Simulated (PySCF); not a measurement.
The vertical singlet excitations below were computed for one of the candidates. Method: PySCF, TDDFT PBE0/def2-SVPD, vertical, gas phase, core orbitals frozen in the response. Geometries: GFN2-xTB, one conformer each.

```json
{"state": "S1", "λ (nm)": "211.5", "f": "0.0026"}
{"state": "S2", "λ (nm)": "195.4", "f": "0.061"}
{"state": "S3", "λ (nm)": "182.9", "f": "0.038"}
{"state": "S4", "λ (nm)": "174.6", "f": "0.013"}
{"state": "S5", "λ (nm)": "170.4", "f": "0.114"}
{"state": "S6", "λ (nm)": "162.7", "f": "0.042"}
```

Triplets computed (Tamm–Dancoff): 4.26, 5.56 eV.

Orbital energies (eV): HOMO-3 -9.90, HOMO-2 -9.38, HOMO-1 -8.90, HOMO -8.78, LUMO -1.55, LUMO+1 0.29, LUMO+2 0.45.

Question: Which structure fits?
A. `FC(F)=C(F)CC=S`
B. `C=C/C=C(\C)C=O`
C. `O=S(=O)(/C=C\F)CF`

Answer: C. Its S1, at 5.86 eV, is the highest among the candidates; the nearest of the others has S1 at 3.36 eV. S1 is HOMO→LUMO (54%), HOMO-1→LUMO (44%). Löwdin shares by element: HOMO oxygen 42%, carbon 31% or more (atoms not listed hold the other 26%); LUMO carbon 59% or more, sulfur 11%, fluorine 8% or more (atoms not listed hold the other 22%). At the same level the other candidates give, for their lowest levels:
- `C=C/C=C(\C)C=O`: 369 nm (f 0.000); 276 nm (f 0.529); 201 nm (f 0.013); 198 nm (f 0.001); 196 nm (f 0.000); T1 2.39 eV; HOMO -7.02, LUMO -2.31 eV
- `FC(F)=C(F)CC=S`: 517 nm (f 0.000); 300 nm (f 0.017); 206 nm (f 0.010); 204 nm (f 0.173); 195 nm (f 0.180); T1 1.86 eV; HOMO -6.87, LUMO -2.68 eV

Shape of the structure used: `[O:1]=[S:2](=[O:3])(/[CH:4]=[CH:5]\[F:6])[CH2:7][F:8]`: O1–S2–C4–C5 59°, O1–S2–C7–F8 -155°.

Run times: 3 timed runs behind this (TDDFT PBE0/def2-SVPD; inputs of 11 to 15 atoms) took 25 to 31 s of wall time each, on one thread of Arm Neoverse V1 (where recorded). Some hosts were shared with other jobs.
